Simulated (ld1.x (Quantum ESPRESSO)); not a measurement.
# Configuration tests for uranium (TM)

```json
{"Element": "uranium", "Generator": "ld1.x (Quantum ESPRESSO) 7.5", "Type": "norm-conserving Troullier–Martins (Kleinman–Bylander form)", "Functional": "PBEsol", "Relativity": "scalar-relativistic", "Frozen core": "[Xe] 4f14 5d10", "Valence charge": "14", "Reference configuration": "5f3 6s2 6p6 6d1 7s1 7p0 (charge +1)", "Partial waves": "6p (bound): rc 2.25 bohr; 6d (bound): rc 2.70 bohr; 5f (bound): rc 1.60 bohr; 6s (bound): rc 1.80 bohr", "Local potential": "the s channel", "Core correction": "none"}
```

Occupied shells without a wave of their own: 7s. They enter only through the test configuration that unscreens the potential.

Energies are relative to the spin-unpolarised reference configuration 5f3 6s2 6p6 6d1 7s1 7p0; without spin polarisation the order of configurations can differ from experiment. Not all tests gave a result: 1 of 7 tests not solved or not reliable. Left out of the table: 5f3 6s2 6p6 6d2 7s1 7p0 (pseudo-atom not self-consistent, printed error -5.8 eV).

```tsv
valence configuration	charge	ΔE all-electron (eV)	error AE − PS (meV)
5f3 6s2 6p6 6d1 7s2 7p0	0	-6.745	+168
5f3 6s2 6p6 6d1 7s0 7p0	+2	12.033	-275
5f3 6s2 6p6 6d0 7s0 7p0	+3	30.146	-372
5f3 6s2 6p6 6d1 7s1 7p1	0	-3.516	+33
```

**Question.** What are ΔE and the potential's error for 5f3 6s2 6p6 6d2 7s0 7p0?

**Answer.** ΔE = 1.508 eV all-electron; the error (AE − PS) is -204 meV.

**Question.** What are ΔE and the potential's error for 5f3 6s2 6p6 6d1 7s0 7p1?

**Answer.** ΔE = 4.040 eV all-electron; the error (AE − PS) is -177 meV.

Levels in the configuration 5f3 6s2 6p6 6d0 7s0 7p0:

```
level  all-electron (eV)  pseudo (eV)
   5f            -25.751      -25.873
   6s            -70.558      -70.690
   6p            -45.554      -45.684
```

ld1.x printed “convergence not achieved” for 6 of the counted tests; their residual had stalled under 1e-8, short of the target of 1e-14. The 7s level has no wave, so the channel is fitted at the deeper level alone: the likely source of the large errors.

Time and hardware: the run behind this needed 5.7 s of wall time on one thread (processor not recorded).
